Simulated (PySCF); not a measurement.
CuF, charge +1, doublet, at a GFN2-xTB geometry (such geometries of metal compounds can be far from the true shape) (the multiplicity is a formal guess).

PySCF was given this input:
```python
from pyscf import gto, scf, dft

mol = gto.Mole()
mol.atom = '''
    Cu   -0.00000000   -0.00000000   -0.40706850
    F     0.00000000    0.00000000    1.31166518
'''
mol.basis = '6-31g**'
mol.charge = 1
mol.spin = 1
mol.verbose = 3
mol.build()

mf = dft.UKS(mol)
mf.xc = 'b97m_v'
mf = mf.density_fit(auxbasis='def2-universal-jkfit')
mf.kernel()
```

Problem. What does this run give for the number of basis functions, nuclear repulsion energy, total energy?

Solution. 
| Quantity | Value |
|---|---|
| number of basis functions | 48 |
| nuclear repulsion energy | 80.3587 Eh |
| total energy | -1739.3071 Eh |

These values belong to the state on which the SCF converged, which isn't shown to be the lowest.
